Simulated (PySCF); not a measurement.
Species: [RuCp(CO)2(C2H2)]+, C9H7O2Ru (charge +1 and singlet state).
Cartesian coordinates in Å at the PBE0-D3(BJ)/def2-SVP level; atoms count from 1:
```xyz
19
C9H7O2Ru angstrom
Ru     0.0794    0.2184   -0.4060
C      0.3300   -1.1873    1.3306
C     -0.9905   -0.6305    1.3809
C     -0.8704    0.7737    1.5350
C      0.5258    1.1058    1.5510
C      1.2586   -0.1218    1.4567
H      0.5752   -2.2445    1.2349
H     -1.9225   -1.1920    1.3229
H     -1.6961    1.4804    1.6239
H      0.9501    2.0990    1.6946
H      2.3447   -0.2190    1.4740
C      1.6445    0.5428   -1.4220
O      2.6044    0.7362   -1.9952
C     -0.7500    1.6585   -1.3151
O     -1.2573    2.5397   -1.8185
C     -0.0900   -1.5175   -1.7879
C     -1.2212   -0.9993   -1.7345
H      0.6938   -2.2014   -2.0893
H     -2.2713   -0.8476   -1.9515
```

Method: PBE0-D3(BJ)/def2-SVP geometry optimisation, gas phase, def2 core potentials past Kr in PySCF 2.14.0.

(1) Which atoms are bound to Ru1, and at what distances?

(2) List the angles at Ru1, the widest 15.

(3) Describe the arrangement about Ru1 in numbers.

(4) What are the other bond lengths?

(5) Give some angles away from the centre.

(6) What are the rotational constants (commonest isotopes, rigid rotor)?

## Answers

(1) 9 atoms: C12 1.894 Å, C14 1.894 Å, C5 2.195 Å, C17 2.222 Å, C16 2.225 Å, C6 2.231 Å, C4 2.231 Å, C2 2.248 Å, C3 2.249 Å. The nearest atom not counted as bound is H10, at 2.95 Å.

(2) 
| angle | degrees | distance of the outer atoms (Å) |
| --- | --- | --- |
| C2–Ru1–C14 | 153.5 | 4.03 |
| C5–Ru1–C16 | 152.2 | 4.29 |
| C3–Ru1–C12 | 152.1 | 4.02 |
| C5–Ru1–C17 | 150.9 | 4.28 |
| C4–Ru1–C12 | 140.9 | 3.89 |
| C6–Ru1–C14 | 138.4 | 3.86 |
| C6–Ru1–C17 | 136.5 | 4.14 |
| C4–Ru1–C16 | 134.6 | 4.11 |
| C3–Ru1–C14 | 117.4 | 3.54 |
| C6–Ru1–C16 | 116.1 | 3.78 |
| C2–Ru1–C12 | 115.4 | 3.51 |
| C4–Ru1–C17 | 114.0 | 3.74 |
| C14–Ru1–C16 | 105.2 | 3.28 |
| C12–Ru1–C17 | 104.9 | 3.27 |
| C5–Ru1–C12 | 103.9 | 3.23 |

(3) Angles from 32.5° to 153.5°. Some of the bound atoms are bonded to each other. The Ru–C distances aren't all alike: 1.894 to 2.249 Å.

(4) C2–C3, C4–C5, C5–C6 1.434 Å; C2–C6, C3–C4 1.418 Å; C12–O13, C14–O15 1.135 Å; C16–C17 1.245 Å. (A selection.)

(5) Ru1–C2–C3 71.4°, C3–C2–C6 107.9°, Ru1–C4–C5 69.7°, Ru1–C12–O13 177.9°, Ru1–C16–C17 73.6°.

(6) A = 1079, B = 844.8, C = 778.0 MHz: an asymmetric top.

Point group: near Cs, missed by 0.10 Å at most; the miss may be what the optimiser left on a soft mode. Charge +1, singlet. Not checked by PBE0-D3(BJ)/def2-SVP frequencies.

The PBE0-D3(BJ)/def2-SVP geometry optimisation behind this (19 atoms in its input) took 14 min of wall time on one thread of Arm Neoverse V2, with a peak memory of 1.2 GiB. The host was shared, so the time is rough.
